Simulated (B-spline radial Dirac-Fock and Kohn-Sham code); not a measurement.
Magnetic form factor of the 4f shell of Np⁴⁰⁺

System: neptunium as Np⁴⁰⁺ in the configuration [Kr] 4d10 4f7.

Calculated with a B-spline atomic structure program, using relativistic Hartree-Fock (Dirac-Fock) wave functions, averaged over the configuration. ⟨j_K⟩ is the integral of the 4f radial density with the spherical Bessel function j_K(4πsr), s = sin θ/λ.

Hund's rules give S = 7/2, L = 0, J = 7/2 for 4f7, so g = 2.000, and the dipole approximation is F = ⟨j0⟩ + C₂⟨j2⟩ with C₂ = (2 − g)/g = 0.000.

```
s (Å⁻¹)    ⟨j0⟩    ⟨j2⟩    ⟨j4⟩    ⟨j6⟩  F (dipole)
      0  1.0000  0.0000  0.0000  0.0000      1.0000
   0.03  0.9993  0.0003  0.0000  0.0000      0.9993
   0.04  0.9987  0.0005  0.0000  0.0000      0.9987
   0.06  0.9971  0.0012  0.0000  0.0000      0.9971
   0.07  0.9961  0.0016  0.0000  0.0000      0.9961
   0.09  0.9935  0.0026  0.0000  0.0000      0.9935
   0.12  0.9885  0.0046  0.0000  0.0000      0.9885
   0.16  0.9796  0.0081  0.0000  0.0000      0.9796
    0.2  0.9684  0.0126  0.0001  0.0000      0.9684
   0.26  0.9471  0.0209  0.0002  0.0000      0.9471
   0.34  0.9112  0.0348  0.0005  0.0000      0.9112
   0.44  0.8556  0.0559  0.0013  0.0000      0.8556
   0.58  0.7621  0.0899  0.0038  0.0001      0.7621
   0.75  0.6334  0.1332  0.0094  0.0004      0.6334
   0.97  0.4618  0.1829  0.0219  0.0016      0.4618
   1.25  0.2670  0.2222  0.0451  0.0056      0.2670
```

Radial moments of the shell: ⟨r²⟩ = 0.1089, ⟨r⁴⟩ = 0.01909, ⟨r⁶⟩ = 0.004934 in powers of bohr.
